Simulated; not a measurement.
C11H13FZr (`[CH3][Zr]12345678([F])([C@H]9[C@@H]1[C@@H]2[C@@H]3[C@H]94)[C@H]1[C@@H]5[C@@H]6[C@@H]7[C@H]18`). Total charge 0; spin multiplicity 1. Zr takes the def2 core potential. The structure was optimised at the PBE0-D4/def2-TZVP level.

```xyz
26

C     2.232   -0.473   -0.518
Zr    0.082   -0.461    0.212
F     0.052   -2.180    1.112
C    -0.405   -1.567   -2.028
C    -0.188   -0.197   -2.304
C    -1.226    0.536   -1.705
C    -2.083   -0.380   -1.045
C    -1.582   -1.679   -1.270
C    -0.622    0.431    2.468
C    -1.072    1.364    1.513
C     0.063    1.968    0.925
C     1.210    1.405    1.519
C     0.787    0.452    2.468
H     2.377   -1.307   -1.212
H     2.895   -0.632    0.340
H     2.562    0.439   -1.024
H     0.236   -2.383   -2.326
H     0.638    0.211   -2.867
H    -1.352    1.608   -1.739
H    -2.981   -0.133   -0.500
H    -1.990   -2.593   -0.867
H    -1.245   -0.219    3.065
H    -2.102    1.588    1.280
H     0.055    2.731    0.161
H     2.232    1.653    1.281
H     1.427   -0.183    3.062
```

Q: What is the dipole moment at r2SCAN/def2-TZVPP? (Estimate.)

A: Computed: 2.40 D, with components (-1.29, 1.95, -0.57) D in this frame, pointing from negative to positive charge.

Q: And with PBE, B3LYP, ωB97M-V? (Best estimate.)

A: the program gave: PBE 2.33 D, B3LYP 2.52 D, ωB97M-V 2.57 D.

Q: Give the Mulliken charges with r2SCAN, ωB97M-V, B3LYP in def2-TZVPP. (An estimate is asked.)

A: The calculation gave: 
```json
{"atom": "C1", "r2SCAN": "-0.42", "ωB97M-V": "-0.60", "B3LYP": "-0.53"}
{"atom": "Zr2", "r2SCAN": "0.63", "ωB97M-V": "0.47", "B3LYP": "0.69"}
{"atom": "F3", "r2SCAN": "-0.38", "ωB97M-V": "-0.35", "B3LYP": "-0.38"}
{"atom": "C4", "r2SCAN": "-0.11", "ωB97M-V": "-0.13", "B3LYP": "-0.15"}
{"atom": "C5", "r2SCAN": "-0.09", "ωB97M-V": "-0.11", "B3LYP": "-0.13"}
{"atom": "C6", "r2SCAN": "-0.15", "ωB97M-V": "-0.16", "B3LYP": "-0.16"}
{"atom": "C7", "r2SCAN": "-0.14", "ωB97M-V": "-0.18", "B3LYP": "-0.19"}
{"atom": "C8", "r2SCAN": "-0.05", "ωB97M-V": "-0.04", "B3LYP": "-0.07"}
{"atom": "C9", "r2SCAN": "-0.07", "ωB97M-V": "-0.06", "B3LYP": "-0.10"}
{"atom": "C10", "r2SCAN": "-0.15", "ωB97M-V": "-0.18", "B3LYP": "-0.17"}
{"atom": "C11", "r2SCAN": "-0.12", "ωB97M-V": "-0.13", "B3LYP": "-0.16"}
{"atom": "C12", "r2SCAN": "-0.09", "ωB97M-V": "-0.14", "B3LYP": "-0.14"}
{"atom": "C13", "r2SCAN": "-0.11", "ωB97M-V": "-0.11", "B3LYP": "-0.13"}
{"atom": "H14", "r2SCAN": "0.06", "ωB97M-V": "0.12", "B3LYP": "0.09"}
{"atom": "H15", "r2SCAN": "0.06", "ωB97M-V": "0.12", "B3LYP": "0.09"}
{"atom": "H16", "r2SCAN": "0.06", "ωB97M-V": "0.12", "B3LYP": "0.08"}
{"atom": "H17", "r2SCAN": "0.11", "ωB97M-V": "0.14", "B3LYP": "0.14"}
{"atom": "H18", "r2SCAN": "0.11", "ωB97M-V": "0.14", "B3LYP": "0.14"}
{"atom": "H19", "r2SCAN": "0.11", "ωB97M-V": "0.13", "B3LYP": "0.13"}
{"atom": "H20", "r2SCAN": "0.11", "ωB97M-V": "0.13", "B3LYP": "0.13"}
{"atom": "H21", "r2SCAN": "0.11", "ωB97M-V": "0.15", "B3LYP": "0.14"}
{"atom": "H22", "r2SCAN": "0.12", "ωB97M-V": "0.14", "B3LYP": "0.14"}
{"atom": "H23", "r2SCAN": "0.11", "ωB97M-V": "0.13", "B3LYP": "0.13"}
{"atom": "H24", "r2SCAN": "0.11", "ωB97M-V": "0.13", "B3LYP": "0.13"}
{"atom": "H25", "r2SCAN": "0.10", "ωB97M-V": "0.14", "B3LYP": "0.14"}
{"atom": "H26", "r2SCAN": "0.11", "ωB97M-V": "0.14", "B3LYP": "0.14"}
```

B3LYP here is the variant with VWN-RPA as its local correlation; programs differ in this.

Wall-clock times of runs on this molecule (26 atoms): wB97M-V/def2-TZVPP single point, 12 s; PBE0-D4/def2-TZVPP single point, 12 s; B97M-V/def2-TZVPP single point, 13 s; PBE0-D4/def2-TZVP relaxation, 70 s. They ran on one NVIDIA H100 GPU, with 11 threads of AMD EPYC 7R13. The hosts were shared with other jobs. The program was a development build.
